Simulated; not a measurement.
Geometry optimisation, DFT PBE-D3(BJ), scalar-relativistic, plane waves, PAW.

input.yaml

```yaml
accuracy: low
crystal:
  lattice:
    - [7.1, 0.0, 0.0]
    - [-3.55, 6.14878, 0.0]
    - [0.0, 0.0, 15.15]
  atoms:
    - { symbol: Mo, position: [0.0, 0.0, 0.169967] }
    - { symbol: Te, position: [0.3333333, 0.1666667, 0.2739274] }
    - { symbol: Te, position: [0.3333333, 0.1666667, 0.0660066] }
    - { symbol: Mo, position: [0.0, 0.5, 0.169967] }
    - { symbol: Te, position: [0.3333333, 0.6666667, 0.2739274] }
    - { symbol: Te, position: [0.3333333, 0.6666667, 0.0660066] }
    - { symbol: Mo, position: [0.5, 0.0, 0.169967] }
    - { symbol: Te, position: [0.8333333, 0.1666667, 0.2739274] }
    - { symbol: Te, position: [0.8333333, 0.1666667, 0.0660066] }
    - { symbol: Mo, position: [0.5, 0.5, 0.169967] }
    - { symbol: Te, position: [0.8333333, 0.6666667, 0.2739274] }
    - { symbol: Te, position: [0.8333333, 0.6666667, 0.0660066] }
    - { symbol: Cl, position: [0.0889231, 0.6673611, 0.4712871] }
    - { symbol: H, position: [-0.101594, 0.5354531, 0.5009901] }
basis:
  ecutwfc: 420.0
kpoints:
  mp_grid: { grid: [2, 2, 1] }
hamiltonian:
  xc: pbe
  dispersion: d3bj
scf:
  occupations: { method: fermi_dirac, width: 0.02 }
  lower_state_search: "off"
relax:
  f_tol: 0.08
  max_steps: 25
  adjacent_minimum: "off"
```

Launched with:

```bash
$ dft run input.yaml --threads 2 --pin off --max-ram 5120MiB --backend cpu --events-out ev --progress --plain --runs-dir out
```

**Question.** Where does it end, and by what steps?

**Answer.** The run converged. The force dipped under the threshold on the way, but the program's further checks kept it going. Limits of this set-up: slab without dipole correction, a typed lattice constant that wasn't relaxed here, low accuracy level. After 15 steps the energy has fallen by 3.586 eV; Cl13 moved furthest, 1.02 Å.

```csv
step,energy less start (eV),largest force component (eV/Å),accepted
0,0.0000,4.244,yes
1,-3.2982,0.468,yes
2,-3.4328,0.330,yes
3,-3.4822,0.273,yes
4,-3.5083,0.058,yes
5,-3.5083,0.058,yes
6,-3.5125,0.457,yes
7,-3.5226,0.046,yes
8,-3.5226,0.046,yes
9,-3.5237,0.635,yes
10,-3.5264,0.793,yes
11,-3.5580,0.526,yes
12,-3.5807,0.246,yes
13,-3.5810,0.224,yes
14,-3.5860,0.039,yes
15,-3.5860,0.039,yes
```

```xyz
14
Lattice="7.1000 0.0000 0.0000 -3.5500 6.1488 0.0000 0.0000 0.0000 15.1500" Properties=species:S:1:pos:R:3
Mo 0.023 0.031 2.587
Te 1.800 1.043 4.393
Te 1.797 1.046 0.783
Mo -1.746 3.092 2.589
Te 0.023 4.123 4.391
Te 0.024 4.119 0.784
Mo 3.573 0.021 2.585
Te 5.345 1.047 4.393
Te 5.348 1.047 0.784
Mo 1.790 3.089 2.587
Te 3.571 4.123 4.367
Te 3.571 4.121 0.793
Cl -1.964 3.379 7.816
H -2.665 3.759 6.778
```

Whether the end is a true minimum wasn't checked by a vibrational analysis.

Run time: 87 s on 2 threads of AMD EPYC 7B13 (Zen 3) (shared host), peak memory 1.3 GiB.
